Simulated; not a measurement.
System: KCl (charge 0, singlet). 
Coordinates optimised at B3LYP-D3(BJ)/def2-TZVP:
SMILES: [Cl-].[K+]
```xyz
2

K      0.0000     0.0000    -1.2757
Cl     0.0000     0.0000     1.4258
```
Charge 0, spin multiplicity 1.

Basis-set convergence of Hartree-Fock and CCSD(T) correlation energies (hartree) with the program. Valence correlation only, unless marked. No spin-orbit coupling. Frozen are the shells of the preceding noble gas and the d and f shells that filled before the atom's block. The outer core of K, Ca and their heavier congeners is not correlated, a term that matters for these elements. No relativistic terms.

```csv
basis,functions,E(HF),"E(corr, CCSD(T))"
def2-SVP,42,-1058.50973,-0.14971
def2-TZVPP,75,-1058.74708,-0.22438
def2-QZVPP,140,-1058.77303,-0.24869
```

Extrapolating the two largest sets (X = 3 and 4) as X^-3: E(corr) = (64·(-0.24869) - 27·(-0.22438))/37 = -0.2664 Eh, an estimate of the basis-set limit. The largest set recovers 93.3 % of it, the smallest 56.2 %.
